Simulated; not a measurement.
A set of 12 reactions (substitution), with CCSD(T)/CBS values in kJ/mol:

| reaction | ΔE |
| --- | --- |
| `C#Cc1ccccc1` + CH₃NH₂ → `CNc1ccccc1` + `C#C` | 27.7 |
| `[NH2][Zn][CH2]C=O` + `C=N` → `C=NC=O` + `[CH3][Zn][NH2]` | 1.2 |
| `CC(O)S` + `[SiH3]S` → `OC(S)S[SiH3]` + CH₄ | 1.1 |
| `[CH3][GeH2][CH2][AlH2]` + `OCS` → `[AlH2][CH2]OCS` + `[CH3][GeH3]` | 87.8 |
| `CC(O)Cl` + H₂S → `CC(O)S` + HCl | 9.2 |
| `CSC(N)F` + `[OH][Ge]([F])([F])[F]` → `C[O][Ge]([F])([F])[F]` + `NC(F)S` | 66.8 |
| `CCC(=O)CC(=O)CC` + `CNC` → `CCC(=O)N(C)C` + `CCC(C)=O` | -54.8 |
| `N#C/C=C/F` + `[SiH3]S` → `N#CS[SiH3]` + `C=CF` | 26.5 |
| `CO[SiH2]B(O)F` + `B1[NH][AlH][SiH2]1` → `C[N]1B[SiH2][AlH]1` + `O[SiH2]B(O)F` | -15.7 |
| `C[O][Ge]([F])([F])[F]` + `O[SiH2][SeH]` → `C[Se][SiH2]O` + `[OH][Ge]([F])([F])[F]` | -46.6 |
| `CC[SiH2][AlH2]` + `N=C[SeH]` → `CC[Se]C=N` + `[AlH2][SiH3]` | 13.6 |
| `C=CCCC=C` + `OC(F)(F)F` → `C=CCOC(F)(F)F` + `C=CC` | 41.0 |

Isolated molecules relaxed with PBE0-D4/def2-TZVP; ΔE leaves out vibrations. CCSD(T)/CBS adds triple-zeta CCSD(T) − MP2 to the extrapolated MP2 energy (def2 sets, frozen cores). This one scheme is used for every species. Functionals use def2-TZVPP. B3LYP here is the variant with VWN-RPA as its local correlation; programs differ in this. For Ge, Se outer-core shells are correlated without core-valence functions, which leaves a few kJ/mol of doubt a bond. Scalar relativity is left out up to krypton. Each species was taken in one conformer, which may not be the lowest.

Question: Give the mean, mean absolute and largest difference (level minus CCSD(T)/CBS, kJ/mol) for: PBE-D4, B3LYP-D4, PBE, r2SCAN, PBE0, B3LYP, HF/def2-TZVPP, MP2/def2-TZVPP, SCS-MP2/def2-TZVPP, CCSD(T)/def2-TZVPP, MP2/def2-QZVPP, HF/CBS(def2), MP2/CBS(def2), CCSD/CBS(def2). (Estimate.)

Answer: the program gave:
```csv
level,mean,mean absolute,largest
PBE-D4,-2.7,3.8,-10.4
B3LYP-D4,-2.8,5.6,-17.9
PBE,-1.8,4.3,-9.5
r2SCAN,-1.3,4.1,7.7
PBE0,0.2,3.2,-5.6
B3LYP,-1.4,6.9,-20.5
HF/def2-TZVPP,2.3,10.4,-23.8
MP2/def2-TZVPP,-0.2,3.5,6.8
SCS-MP2/def2-TZVPP,-0.2,1.7,5.1
CCSD(T)/def2-TZVPP,0.0,1.4,-4.0
MP2/def2-QZVPP,-0.1,4.2,7.3
HF/CBS(def2),2.3,10.6,-24.3
MP2/CBS(def2),-0.1,4.8,8.1
CCSD/CBS(def2),1.0,1.6,5.2
```

The largest T1 diagnostic in the set is 0.016, for `C=NC=O` (customary mark 0.02).

CCSD(T)/CBS is a level of theory with its own doubt, and the functionals carry their triple-zeta basis error, so these figures describe this set and don't rank the functionals.

Wall times of runs on species here (2 to 21 atoms): PBE-D4/def2-TZVPP single point (44 runs), 0.2 to 17 s each on 2 to 4 threads, plus one NVIDIA H100 GPU for 6 of the runs; B3LYP-D4/def2-TZVPP single point (44 runs), 0.25 to 26 s each on 2 to 4 threads, plus one NVIDIA H100 GPU for 6 of the runs; PBE0-D4/def2-TZVP relaxation (44 runs), 0.6 s to 3.3 min each on 2 to 4 threads, plus one NVIDIA H100 GPU for 7 of the runs; PBE0-D4/def2-TZVP vibrational analysis (30 runs), 1.5 s to 3.3 min each on 2 to 4 threads, plus one NVIDIA H100 GPU for 2 of the runs. They ran on various AMD EPYC, Arm Neoverse and Intel Xeon processors (where recorded). Some hosts and some GPUs were shared, so the times are rough. The program was a development build.
